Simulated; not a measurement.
Reactions of `BOCO`.

Isolated molecules relaxed with PBE0-D4/def2-TZVP; ΔE leaves out vibrations. CCSD(T)/CBS is the MP2 limit (def2-TZVPP, def2-QZVPP) plus CCSD(T) − MP2 in def2-TZVPP, frozen cores. This one scheme is used for every species. Functionals use def2-TZVPP. B3LYP here is the variant with VWN-RPA as its local correlation; programs differ in this. For Ge, Se outer-core shells are correlated without core-valence functions, which leaves a few kJ/mol of doubt a bond. Scalar relativity is left out up to krypton. One conformer a species, not always the lowest.

```json
{"reaction": "`BOCO` + `C[NH][GeH3]` → `B[N](C)[GeH3]` + `OCO`", "HF/CBS(def2) (kJ/mol)": "-1", "PBE0-D4 (kJ/mol)": "-20", "B3LYP-D4 (kJ/mol)": "-16", "B2PLYP (kJ/mol)": "-15", "CCSD(T)/CBS(def2) (kJ/mol)": "-19"}
{"reaction": "`BOCO` + `[SH][GeH3]` → `OC[S][GeH3]` + `BO`", "HF/CBS(def2) (kJ/mol)": "16", "PBE0-D4 (kJ/mol)": "-7", "B3LYP-D4 (kJ/mol)": "-4", "B2PLYP (kJ/mol)": "-1", "CCSD(T)/CBS(def2) (kJ/mol)": "-8"}
{"reaction": "`BOCO` + `CC(N)F` → `BNC(C)F` + `OCO`", "HF/CBS(def2) (kJ/mol)": "8", "PBE0-D4 (kJ/mol)": "-3", "B3LYP-D4 (kJ/mol)": "1", "B2PLYP (kJ/mol)": "2", "CCSD(T)/CBS(def2) (kJ/mol)": "-1"}
{"reaction": "`BOCO` + `O[Si](O)(O)O` → `BO[Si](O)(O)O` + `OCO`", "HF/CBS(def2) (kJ/mol)": "5", "PBE0-D4 (kJ/mol)": "10", "B3LYP-D4 (kJ/mol)": "9", "B2PLYP (kJ/mol)": "11", "CCSD(T)/CBS(def2) (kJ/mol)": "10"}
{"reaction": "`BOCO` + H₂ → `BOC` + H₂O", "HF/CBS(def2) (kJ/mol)": "-79", "PBE0-D4 (kJ/mol)": "-72", "B3LYP-D4 (kJ/mol)": "-71", "B2PLYP (kJ/mol)": "-74", "CCSD(T)/CBS(def2) (kJ/mol)": "-77"}
{"reaction": "`BOCO` + `C1N[SiH2]O1` → `OCN1CO[SiH2]1` + `BO`", "HF/CBS(def2) (kJ/mol)": "-8", "PBE0-D4 (kJ/mol)": "-19", "B3LYP-D4 (kJ/mol)": "-17", "B2PLYP (kJ/mol)": "-14", "CCSD(T)/CBS(def2) (kJ/mol)": "-18"}
{"reaction": "`BOCO` + `O[SiH2]S[SiH3]` → `BO[SiH2]S[SiH3]` + `OCO`", "HF/CBS(def2) (kJ/mol)": "2", "PBE0-D4 (kJ/mol)": "5", "B3LYP-D4 (kJ/mol)": "4", "B2PLYP (kJ/mol)": "7", "CCSD(T)/CBS(def2) (kJ/mol)": "4"}
{"reaction": "`BOCO` + H₂ → BH₃ + `OCO`", "HF/CBS(def2) (kJ/mol)": "106", "PBE0-D4 (kJ/mol)": "126", "B3LYP-D4 (kJ/mol)": "130", "B2PLYP (kJ/mol)": "127", "CCSD(T)/CBS(def2) (kJ/mol)": "126"}
{"reaction": "`BOCO` + `CC(O)[SeH]` → `B[Se]C(C)O` + `OCO`", "HF/CBS(def2) (kJ/mol)": "50", "PBE0-D4 (kJ/mol)": "21", "B3LYP-D4 (kJ/mol)": "32", "B2PLYP (kJ/mol)": "32", "CCSD(T)/CBS(def2) (kJ/mol)": "26"}
```

Largest T1 diagnostic: 0.014, for `BO`.

Wall-clock times of runs on species here (2 to 13 atoms): PBE0-D4/def2-TZVPP single point (21 runs), 0.05 to 6 s each on 2 to 4 threads, plus one NVIDIA H100 GPU for one of the runs; CCSD(T)/def2-QZVPP single point (6 runs), 0.15 to 37 s each on 2 threads, plus one NVIDIA H100 GPU for 2 of the runs; MP2/def2-QZVPP single point (15 runs), 4 to 39 s each on 2 to 4 threads, plus one NVIDIA H100 GPU for 2 of the runs; PBE0-D4/def2-TZVP vibrational analysis (14 runs), 0.15 s to 4.1 min each on 2 to 4 threads, plus one NVIDIA H100 GPU for one of the runs. They ran on various AMD EPYC, Arm Neoverse and Intel Xeon processors (where recorded). Some hosts and some GPUs were shared, so the times are rough. The program was a development build.
